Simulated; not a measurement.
Program: an electronic-structure code.

Input:

```yaml
crystal:
  periodic: [false, false, false]
  atoms:
    - { symbol: C, position_ang: [-0.776544, -0.227766, -0.579323] }
    - { symbol: S, position_ang: [-0.441516, -1.515367, 0.771713] }
    - { symbol: Ge, position_ang: [0.785461, 0.339161, 0.453341] }
    - { symbol: H, position_ang: [-0.61935, -0.59903, -1.606332] }
    - { symbol: H, position_ang: [-1.721822, 0.326469, -0.45013] }
    - { symbol: H, position_ang: [0.635886, 1.462787, 1.501438] }
    - { symbol: H, position_ang: [2.199083, 0.145646, -0.136407] }
basis:
  gaussian: { orbitals: def2-SVP }
hamiltonian:
  xc: blyp
  dispersion: d4
md:
  timestep: 0.25
  n_steps: 25
  ensemble: nve
  temperature: 500.0
  initial_velocities: maxwell_boltzmann
  seed: 808929
  temperature_schedule: [{ n_steps: 10, end_temperature: 100.0 }]
scf:
  lower_state_search: "off"
```

Command:

```bash
$ dft run input.yaml --threads 2 --pin off --max-ram 3072MiB --backend cpu --events-out ev --progress --plain --runs-dir out
```

Does this input run?

The input was rejected before any iteration.

```
Error: invalid value for `md.temperature_schedule`: only applies to ensemble: nvt_langevin, nvt_nose_hoover or npt_langevin, whose set-point it moves — drop it or switch ensemble
```

Run time: the BLYP-D4/def2-SVP dynamics run behind this (7 atoms in its input) lasted 0.04 s of wall time on 2 threads of Arm Neoverse N1. The host was shared, and the program was a development build.
